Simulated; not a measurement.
Stepwise reaction of `C[N](C)[Ga]([NH2])[N](C)C` with water, as a gas-phase model of exchange steps in deposition or etching. ΔE in kJ/mol.

Gas-phase electronic energies from the program, PBE0-D4/def2-TZVP geometries. CCSD(T)/CBS adds triple-zeta CCSD(T) − MP2 to the extrapolated MP2 energy (def2 sets, frozen cores). This one scheme is used for every species. DFT in def2-TZVPP. B3LYP here is the variant with VWN-RPA as its local correlation; programs differ in this. For Ga outer-core shells are correlated without core-valence functions, which leaves a few kJ/mol of doubt a bond. Scalar relativity is left out up to krypton. One conformer a species, not always the lowest.

```json
{"step": "1", "reaction": "`C[N](C)[Ga]([NH2])[N](C)C` + H₂O → `C[N](C)[Ga]([NH2])[OH]` + `CNC`", "PBE-D4": "-28.7", "B3LYP-D4": "-29.5", "ωB97M-V": "-32.4", "CCSD(T)/CBS": "-25.4"}
{"step": "2", "reaction": "`C[N](C)[Ga]([NH2])[OH]` + H₂O → `[NH2][Ga]([OH])[OH]` + `CNC`", "PBE-D4": "-24.4", "B3LYP-D4": "-25.3", "ωB97M-V": "-28.2", "CCSD(T)/CBS": "-20.1"}
```

(1) By hand: ΔE of the 2 steps together at CCSD(T)/CBS.

Answers

(1) (-25.4) + (-20.1) = -45.5 kJ/mol, or -22.8 kJ/mol a step.

In ΔE each step is higher than the one before. All are downhill at CCSD(T)/CBS. PBE-D4 differs from CCSD(T)/CBS by -4.3 to -3.3 kJ/mol a step. Only this route is followed, and other bonds may react first. Isolated molecules leave out the surface, adducts and barriers. Largest T1 diagnostic: 0.013.

Wall-clock times of runs on species here (3 to 22 atoms): PBE0-D4/def2-TZVPP single point (5 runs), 0.2 to 6 s each on 2 to 4 threads, plus one NVIDIA H100 GPU for 2 of the runs; PBE0-D4/def2-TZVP vibrational analysis (3 runs), 0.8 to 74 s each on 2 to 4 threads. The processor was AMD EPYC 7R13 (where recorded). Some hosts and some GPUs were shared, and the program was a development build.
